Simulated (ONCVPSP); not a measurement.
# actinium: ONCV pseudisation with LDA (Perdew-Wang 92), scalar-relativistic reference atom.

- Element: actinium
- Generator: ONCVPSP 4.0.1
- Type: optimised norm-conserving Vanderbilt (ONCV)
- Functional: LDA (Perdew-Wang 92)
- Relativity: scalar-relativistic
- Frozen core: [Xe] 4f14 5d10
- Valence charge: 11
- Reference configuration: 6s2 6p6 6d1 7s2
- Partial waves: 6s+7s: rc 3.05 bohr, ncon 4, nbas 7, qcut 3.7 1/bohr, 3 projectors, debl 0.6 Ha; 6p: rc 3.20 bohr, ncon 3, nbas 8, qcut 4.3 1/bohr, 2 projectors, debl 3.4 Ha; 6d: rc 3.10 bohr, ncon 4, nbas 8, qcut 3 1/bohr, 2 projectors, debl 2.3 Ha; f scattering state at 0.06 Ha: rc 2.40 bohr, ncon 5, nbas 8, qcut 4.5 1/bohr, local
- Local potential: the f channel
- Core correction: Teter function, fcfact 5, rcfact 1.35

In the f channel the program set the typed energies aside and used -0.004 Ha.

All-electron outer shells of the reference configuration (LDA (PZ), scalar-relativistic, ld1.x):

| shell | level (eV) | outermost node (bohr) | outermost maximum (bohr) |
| --- | --- | --- | --- |
| 6s | -40.82 | 0.83 | 1.45 |
| 6p | -20.25 | 0.95 | 1.75 |
| 7s | -4.09 | 1.90 | 3.71 |
| 6d | -2.38 | 1.17 | 2.65 |

**Question.** Estimate the cutoffs (Ha) at which the residual kinetic energy of the hardest occupied pseudo-wave falls to 1 and 0.1 mHa per electron.

**Answer.** 4.3 Ha and 6.3 Ha. The cutoffs count occupied waves only; projector 1 of the f channel, the hardest unoccupied one, needs 43 Ha at the loose tolerance.

**Question.** Does the potential have ghost states?

**Answer.** Ghosts flagged at negative energy: s at -58.6 eV; GHOST(+) flagged for d at 49.9 eV, p at 105.9 eV. A true bound ghost makes a file unfit for plane-wave use.

Its largest configuration-test error is -79 meV (6s2 6p5 6d1 7s2). 1 of 4 tests not solved or not reliable.

The ONCVPSP run behind this took 7 s (wall time) on one thread (processor not recorded).
